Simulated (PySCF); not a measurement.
# Bonding in CF3C(O)NHCH3

Compound: CF3C(O)NHCH3, C₃H₄F₃NO.
Numbering: `[CH3:1][NH:2][C:3](=[O:4])[C:5]([F:6])([F:7])[F:8]` (hydrogens: H9, H10, H11 on C1; H12 on N2)

Structure used (PBE0-D3(BJ)/def2-TZVP), in Å, numbered top down from 1:
```xyz
12
C3H4F3NO angstrom
C     -1.918    0.106    0.078
N     -0.506    0.391    0.136
C      0.418   -0.529   -0.182
O      0.214   -1.664   -0.539
C      1.878   -0.037   -0.055
F      2.527   -0.755    0.855
F      1.958    1.255    0.316
F      2.507   -0.160   -1.217
H     -2.414    0.738   -0.662
H     -2.036   -0.937   -0.211
H     -2.385    0.263    1.052
H     -0.194    1.304    0.416
```

Bond orders from the PBE0/pcSseg-2 density (PySCF). One conformer (not necessarily the lowest) at the PBE0-D3(BJ)/def2-TZVP geometry, without solvent, vibrations or thermal averaging.

Question: Where do the orders between heavy atoms depart from those drawn in the SMILES?

Answer: The largest departure is 0.297, at N2–C3 (drawn single, 1.297). Drawn single, order above 1.12: N2–C3 (1.297).

Question: Give the Mayer order of every bond between heavy atoms, beside its length.

Answer: 
| bond | drawn as | length (Å) | Mayer order |
| --- | --- | --- | --- |
| C1–N2 | single | 1.442 | 0.915 |
| N2–C3 | single | 1.342 | 1.297 |
| C3–O4 | double | 1.207 | 1.902 |
| C3–C5 | single | 1.546 | 0.932 |
| C5–F6 | single | 1.328 | 1.049 |
| C5–F7 | single | 1.347 | 0.981 |
| C5–F8 | single | 1.327 | 1.052 |

By pair of heavy elements: C–N: lowest C1–N2 (0.915, 1.442 Å), highest N2–C3 (1.297, 1.342 Å). C–F: lowest C5–F7 (0.981, 1.347 Å), highest C5–F8 and C5–F6 (1.052, 1.327 Å). Bonds named together lie within 0.004.

Question: And the bonds to hydrogen?

Answer: C–H: 0.99 (3 bonds); H–N: 0.97 (1 bond).

Question: Sum the orders of all bonds at each heavy atom with more than one neighbour and set the sums beside the valence in the SMILES.

Answer: C1 3.882 (drawn 4), N2 3.181 (drawn 3), C3 4.131 (drawn 4), C5 4.014 (drawn 4). Orders between atoms that aren't bonded are not in these sums.

Mayer orders depend on the basis set.

Time and hardware: the PBE0/pcSseg-2 NMR shielding run behind this (12 atoms in its input) took 50 s on one thread of Arm Neoverse V2, with a peak memory of 1.5 GiB. The host was shared with other jobs.
